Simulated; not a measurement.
Reactions of BrF2In, SMILES `[F][In]([F])[Br]`.

Gas-phase electronic energies from the program, PBE0-D4/def2-TZVP geometries. CCSD(T)/CBS adds triple-zeta CCSD(T) − MP2 to the extrapolated MP2 energy (def2 sets, frozen cores). This one scheme is used for every species. DFT in def2-TZVPP. def2 core potentials past Kr. For Br, I, In, Se, Sn outer-core shells are correlated without core-valence functions, which leaves a few kJ/mol of doubt a bond. Scalar relativity is left out up to krypton. One conformer a species, not always the lowest. Close contacts that the SMILES don't draw, and that count in the energies: F···In 2.52 Å in `[F][In]([F])[O]CC(F)(F)F`.

```
                                                                                reaction  ωB97M-V (kJ/mol)  CCSD/CBS(def2) (kJ/mol)  B2PLYP (kJ/mol)  CCSD(T)/CBS(def2) (kJ/mol)
                               `[F][In]([F])[Br]` + `C[SeH]` → `C[Se][In]([F])[F]` + HBr                12                       10               11                           8
                                    `[F][In]([F])[Br]` + H₂S → `[F][In]([SH])[Br]` + H–F               -45                      -50              -43                         -51
                                   `[F][In]([F])[Br]` + NH₃ → `[NH2][In]([F])[Br]` + H–F                35                       28               35                          26
`[F][In]([F])[Br]` + `C[SiH](O)[SiH](O)O` → `[OH][In]([F])[Br]` + `C[Si@H](O)[Si@H](O)F`               -20                      -24              -24                         -25
                     `[F][In]([F])[Br]` + `[AlH2][I]` → `[F][In]([F])[I]` + `[AlH2][Br]`               -26                      -28              -27                         -28
       `[F][In]([F])[Br]` + `O=C=[N][SnH2][F]` → `O=C=[N][In]([F])[F]` + `[F][SnH2][Br]`                22                       20               23                          20
                     `[F][In]([F])[Br]` + `C=C(O)CO` → `O[CH2][In]([F])[F]` + `C=C(O)Br`               188                      195              182                         188
                 `[F][In]([F])[Br]` + tert-butylamine → `CC(C)(C)[NH][In]([F])[F]` + HBr               108                      105              109                          99
                    `[F][In]([F])[Br]` + `OCC(F)(F)F` → `[F][In]([F])[O]CC(F)(F)F` + HBr                99                       98              102                          93
                                           `[F][In]([F])[Br]` + H₂ → `[F][InH][F]` + HBr                84                       89               86                          92
```

Largest T1 diagnostic: 0.018, for `O=C=[N][In]([F])[F]`.

Wall-clock times of runs on species here (2 to 18 atoms): PBE0-D4/def2-TZVPP single point (27 runs), 0.05 to 9 s each on 2 to 4 threads, plus one NVIDIA H100 GPU for 3 of the runs; wB97M-V/def2-TZVPP single point (27 runs), 0.15 to 29 s each on 2 to 4 threads, plus one NVIDIA H100 GPU for 3 of the runs; CCSD(T)/def2-TZVPP single point (27 runs), 0.1 s to 10 min each on 2 to 4 threads, plus one NVIDIA H100 GPU for 6 of the runs; PBE0-D4/def2-TZVP vibrational analysis (24 runs), 0.15 s to 5.1 min each on 2 to 4 threads, plus one NVIDIA H100 GPU for 3 of the runs. They ran on various AMD EPYC, Arm Neoverse and Intel Xeon processors (where recorded). Some hosts and some GPUs were shared with other jobs. The program was a development build.
